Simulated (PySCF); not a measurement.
From one molecule to another.

First species: C3H12ClNSi2.
Atom-mapped SMILES: `[CH3:1][CH2:2][NH:3][SiH2:4][CH2:5][SiH2:6][Cl:7]` (hydrogens: H8, H9, H10 on C1; H11, H12 on C2; H13 on N3; H14, H15 on Si4; H16, H17 on C5; H18, H19 on Si6)

Second species: C3H12ClNSi2.
Geometry (GFN2-xTB, Å), atoms numbered from 1 in this order:
```xyz
19
C3H12ClNSi2 angstrom
C     -2.0665    0.8146    0.5905
C     -2.1388   -0.6384    0.1429
C     -0.7874   -1.3460    0.2155
Si     0.5714   -0.5568   -0.8724
Cl     1.8390   -2.0908   -1.3770
Si     1.7920    1.1420    0.1189
N      3.1081    0.3831    0.9270
H     -1.6290    0.8843    1.5838
H     -1.4565    1.4000   -0.0940
H     -3.0619    1.2520    0.6227
H     -2.5161   -0.6808   -0.8812
H     -2.8538   -1.1693    0.7776
H     -0.4580   -1.3625    1.2573
H     -0.9281   -2.3898   -0.0763
H     -0.0479   -0.1994   -2.1592
H      2.1872    2.1598   -0.8759
H      1.0886    1.8643    1.1839
H      3.5801   -0.3901    0.4861
H      3.7676    0.9332    1.4528
```

Levels: PBE0/pcSseg-1 for dipole moment, HOMO energy, LUMO energy and HOMO–LUMO gap; GFN2-xTB for rotational constant A and rotational constant C. Geometries: GFN2-xTB. Each structure is a single optimised conformer of the isolated species, non-relativistic unless stated. Electronic properties by PySCF.

Dipoles, sizes and rotational constants follow the conformer. The torsions of the flexible species, by atom-mapped SMILES:
- `[CH3:1][CH2:2][NH:3][SiH2:4][CH2:5][SiH2:6][Cl:7]`: C1–C2–N3–Si4 84°, C2–N3–Si4–C5 180°, N3–Si4–C5–Si6 -171°, Si4–C5–Si6–Cl7 -176°
- `[CH3:1][CH2:2][CH2:3][Si@H:4]([Cl:5])[SiH2:6][NH2:7]`: C1–C2–C3–Si4 -60°, C2–C3–Si4–Cl5 -151°, C3–Si4–Si6–N7 88°, H–N7–Si6–Si4 40°, H–N7–Si6–Si4 -179°

Values for the first species:

| Property | Result |
| --- | --- |
| Dipole moment | 2.65 D |
| HOMO energy | -6.85 eV |
| LUMO energy | 0.15 eV |
| HOMO–LUMO gap | 7.00 eV |
| Rotational constant A | 6.077 GHz |
| Rotational constant C | 0.394 GHz |

**Question.** Estimate the same properties for the second species, and the change in each.

**Answer.** 
| property | first | second | second less first |
| --- | --- | --- | --- |
| dipole moment | 2.65 D | 1.49 D | -1.16 D |
| HOMO energy | -6.85 eV | -7.30 eV | -0.45 eV |
| LUMO energy | 0.15 eV | -0.64 eV | -0.79 eV |
| HOMO–LUMO gap | 7.00 eV | 6.66 eV | -0.34 eV |
| rotational constant A | 6.077 GHz | 1.517 GHz | -4.560 GHz |
| rotational constant C | 0.394 GHz | 0.677 GHz | +0.283 GHz |

On the first: The dipole matches unit charges of opposite sign 0.55 Å apart (1 e·Å = 4.8032 D).

On the second: A dipole of 1.49 D is allowed in C1, and pure rotational transitions are dipole-allowed. The dipole matches unit charges of opposite sign 0.31 Å apart (1 e·Å = 4.8032 D).

Of two timed runs behind this (PBE0/pcSseg-1 NMR shielding; inputs of 19 atoms), the shorter took 43 s of wall time and the longer 61 s, on one thread of Arm Neoverse N1 or Arm Neoverse V2. The hosts were shared, so the times are rough.
